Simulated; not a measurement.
Program: an electronic-structure code. Geometries: PBE0-D4/def2-TZVP. ΔE: electronic, gas phase. CCSD(T)/CBS is the MP2 limit (def2-TZVPP, def2-QZVPP) plus CCSD(T) − MP2 in def2-TZVPP, frozen cores. DFT in def2-TZVPP. def2 core potentials past Kr. For Sn outer-core shells are correlated without core-valence functions, which leaves a few kJ/mol of doubt a bond. One conformer a species, not always the lowest.

Consider the redistribution: `C=N[SiH2][AlH][SiH3]` + `C[NH][SnH3]` → `C=N[SiH2]NC` + `[SiH3][AlH][SnH3]`.

| level | ΔE (kJ/mol) |
| --- | --- |
| PBE0 | -118.1 |
| SCS-MP2/def2-TZVPP | -119.5 |
| MP2/def2-QZVPP | -123.8 |
| SCS-MP2/def2-QZVPP | -120.7 |

(1) What does CCSD(T)/CBS give? (Estimate.)

Largest T1 diagnostic among the species: 0.014.

Answers

(1) The program gave: -118.7 kJ/mol. The listed levels differ from it by 0.6, -0.8, -5.1, -2.0 kJ/mol.

From PBE to PBE0 (25 % exact exchange), in def2-TZVPP and without D4, ΔE moves by −8.0 kJ/mol. In def2-TZVPP, CCSD(T) changes the Hartree–Fock value by +13.7 kJ/mol (the triples alone add +3.0 kJ/mol) and MP2 changes it by +7.8 kJ/mol.

CCSD(T)/CBS has its own doubt, a few kJ/mol and more with outer-core shells, so smaller differences from it don't rank the levels.

Wall times of runs on species here (10 to 13 atoms): PBE0-D4/def2-TZVPP single point (4 runs), 2.6 to 5 s each; CCSD(T)/def2-TZVPP single point (4 runs), 81 s to 4.3 min each. They ran on 2 to 4 threads of Arm Neoverse V1 or Arm Neoverse V2 (where recorded). Some hosts were shared, and the program was a development build.
